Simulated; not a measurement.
Results of a calculation; reference values are marked as such.
Lu3+, configuration [Kr] 4d10 4f14 5p6 5d2 (not the ground configuration).

Code: a radial shooting solver on a logarithmic mesh with Libxc functionals. Model: Dirac Kohn-Sham, B86b exchange with PBE correlation, spin-unpolarised, spherical densities, point nucleus; open shells fill j = l - 1/2 first.

Energy parts (eV):
part                      energy
total                 -396635.12
kinetic                442203.08
electron-nucleus      -984101.33
Hartree                153485.24
exchange-correlation    -8222.10

Orbitals (lengths in bohr, moments of r in powers of bohr):
orbital,occ.,eigenvalue (eV),<1/r>,<r^4>
1s1/2,2,-63207.10,82.26,7.067e-07
2s1/2,2,-10781.69,19.90,0.0001075
2p1/2,2,-10291.28,19.86,0.00006531
2p3/2,4,-9173.357,16.96,0.00009201
3s1/2,2,-2470.004,7.295,0.004021
3p1/2,2,-2253.305,7.209,0.003579
3p3/2,4,-2014.831,6.464,0.004616
3d3/2,4,-1647.536,6.353,0.003186
3d5/2,6,-1595.475,6.174,0.003444
4s1/2,2,-519.9480,3.052,0.09713
4p1/2,2,-431.7483,2.941,0.1078
4p3/2,4,-377.6059,2.682,0.1396
4d3/2,4,-232.7044,2.461,0.1882
4d5/2,6,-222.8223,2.397,0.2046
4f5/2,6,-45.1974,1.872,0.9690
4f7/2,8,-43.6376,1.843,1.051
5p1/2,2,-69.0664,1.042,5.049
5p3/2,4,-61.5022,0.9558,6.741
5d3/2,2,-29.0174,0.6807,27.65
5d5/2,0,-28.2991,0.6641,30.12

The highest occupied level is 5d3/2 at -29.017 eV. Summed over all electrons, <r^2> = 35.70 bohr^2, which gives a Langevin (diamagnetic) susceptibility term of -28.3 x 10^-6 cm^3/mol.

Time and hardware: the calculation behind this took 0.22 s of wall time on one thread (processor not recorded).
